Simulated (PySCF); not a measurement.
These are PySCF with B3LYP-D3(BJ)/def2-TZVP // PBE0-D4/def2-SVP values and carry that method's errors. All species are isolated molecules in the gas phase. One relaxed conformer stands for a flexible species; it need not be the lowest. B3LYP has the VWN-RPA correlation part, as in Gaussian. Delta-SCF ions had no search for a lower state. 

Reference species (SMILES): `C1C[C@@H]2[C@H](C[C@@]1(B)C2)C=O` (neutral, multiplicity 1).

The vertical ionisation energy (Delta-SCF) is 9.36 eV and the HOMO–LUMO gap is 5.72 eV.

Changed species: `B[C@@H]1[C@H]2CC[C@]1(C=O)CC2`.

Q: What does the change do to the vertical ionisation energy (Delta-SCF) and HOMO–LUMO gap?

A: the vertical ionisation energy (Delta-SCF) falls by 0.06 eV, to 9.30 eV; the HOMO–LUMO gap falls by 0.48 eV, to 5.24 eV.
